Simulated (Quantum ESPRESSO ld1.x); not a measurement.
The numbers below are computed, except where a source is named.
Th84+, 6 electrons, occupied as 1s1.5 2s2 2p2 3p0.5 (fractional occupations, a model configuration). Code: ld1.x of Quantum ESPRESSO 7.5. Model: scalar-relativistic Kohn-Sham, LDA (Slater exchange, VWN5 correlation), spin-polarised, spherical densities, point nucleus; open shells are filled with parallel spins first.

Radial electron density D(r) = 4 pi r^2 rho(r):

```
   r/bohr * D(r) (the largest magnitude, 94.3, reaches the edge; | marks zero)
0.0006188 |    *
0.0007679 |     *
0.0009455 |       *
 0.001173 |          *
 0.001445 |             *
 0.001793 |                 *
 0.002208 |                      *
  0.00274 |                            *
 0.003373 |                                   *
 0.004187 |                                         *
 0.005155 |                                               *
 0.006398 |                                                    *
 0.007877 |                                                      *
 0.009776 |                                                     *
  0.01204 |                                                *
  0.01494 |                                         *
  0.01839 |                                   *
  0.02283 |                                *
   0.0281 |                                  *
  0.03488 |                                       *
  0.04295 |                                           *
   0.0533 |                                       *
  0.06562 |                             *
  0.08145 |                *
   0.1003 |       *
   0.1245 |   *
   0.1532 |  *
   0.1902 |*
   0.2341 *
   0.2906 *
   0.3578 *
   0.4441 *
```

D(r) has 2 maxima, at r = 0.00813, 0.0440 bohr, and minima at 0.0232 bohr, inside which lie 1.58 electrons.

Run time: the calculation behind this took 0.7 s (wall time) on one thread (processor not recorded).
